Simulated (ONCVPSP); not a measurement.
# Pseudopotential generation for fluorine (F): ONCV, PBE, scalar-relativistic.

| Quantity | Value |
| --- | --- |
| Element | F (Z = 9) |
| Generator | ONCVPSP 4.0.1 |
| Type | optimised norm-conserving Vanderbilt (ONCV) |
| Functional | PBE |
| Relativity | scalar-relativistic |
| Frozen core | [He] |
| Valence charge | 7 |
| Reference configuration | 2s2 2p5 |
| Partial waves | 2s: rc 0.70 bohr, ncon 3, nbas 5, qcut 8.3 1/bohr, 2 projectors, debl 2.8 Ha; 2p: rc 1.35 bohr, ncon 4, nbas 7, qcut 12 1/bohr, 2 projectors, debl 3.1 Ha; d scattering state at 0.2 Ha: rc 1.25 bohr, ncon 3, nbas 7, qcut 7.7 1/bohr, 1 projector |
| Local potential | polynomial inside 0.45 bohr (lpopt 5, dvloc0 6 Ha) |
| Core correction | Teter function, fcfact 4.25, rcfact 1.8 |

All-electron outer shells of the reference configuration (PBE, scalar-relativistic, ld1.x):

```json
{"shell": "1s", "level (eV)": "-663.37", "outermost node (bohr)": "–", "outermost maximum (bohr)": "0.11"}
{"shell": "2s", "level (eV)": "-29.90", "outermost node (bohr)": "0.24", "outermost maximum (bohr)": "0.76"}
{"shell": "2p", "level (eV)": "-11.11", "outermost node (bohr)": "–", "outermost maximum (bohr)": "0.71"}
```

Question: Does this generation succeed?

Answer: No. ONCVPSP 4.0.1 stopped with "test_data: must have ncon+3 <= nbas <= ncon+5, l= 0": the input breaks a rule of the program on the basis size: nbas must lie between ncon + 3 and ncon + 5.

The ONCVPSP run behind this lasted 0.01 s of wall time on one thread (processor not recorded).
